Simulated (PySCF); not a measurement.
PySCF job for ammonium with 1 NH3 (H₇N₂), SMILES N.[NH4+] (of its parts, which are bonded in the computed structure), charge +1, multiplicity 1, PBE/pcSseg-2. Geometry optimised at PBE0-D3(BJ)/def2-TZVP. A frequency run showed that this geometry is not a minimum.

```python
import numpy as np
from pyscf import gto, scf, dft
from pyscf.prop.nmr import rks as nmr

mol = gto.M(
    atom='''
    N    -0.00000000    0.00000000   -1.30167173
    H     0.84892002   -0.41923418   -1.67478467
    H    -0.06139256    0.94480339   -1.67478467
    H    -0.78752745   -0.52556922   -1.67478467
    H     0.00000000    0.00000000   -0.00000000
    N     0.00000000    0.00000000    1.30167173
    H     0.84892001    0.41923418    1.67478467
    H    -0.78752746    0.52556921    1.67478467
    H    -0.06139256   -0.94480339    1.67478467
    ''',
    basis='pcSseg-2',
    charge=1,
    spin=0,
    max_memory=1600,
    verbose=3,
)
mf = dft.RKS(mol, xc='pbe').density_fit(auxbasis='def2-universal-jkfit')
mf.grids.level = 3
mf.conv_tol = 1e-10
mf.max_cycle = 100
mf.kernel()
n = nmr.NMR(mf)
n.verbose = 2
n.max_cycle_cphf = 60
sigma = n.kernel()
print('atom   isotropic/ppm   span/ppm')
for i, s in enumerate(sigma):
    w = np.linalg.eigvalsh((s + s.T) / 2)
    print(f'{mol.atom_symbol(i):2s}{i + 1:3d} {w.mean():14.3f} {w[2] - w[0]:11.3f}')
```

It prints:

```
converged SCF energy = -113.410285679976
atom   isotropic/ppm   span/ppm
N   1        222.994      17.681
H   2         28.908      14.007
H   3         28.908      14.007
H   4         28.908      14.007
H   5          8.739      50.363
N   6        222.994      17.681
H   7         28.908      14.007
H   8         28.908      14.007
H   9         28.908      14.007
```

The run converged.
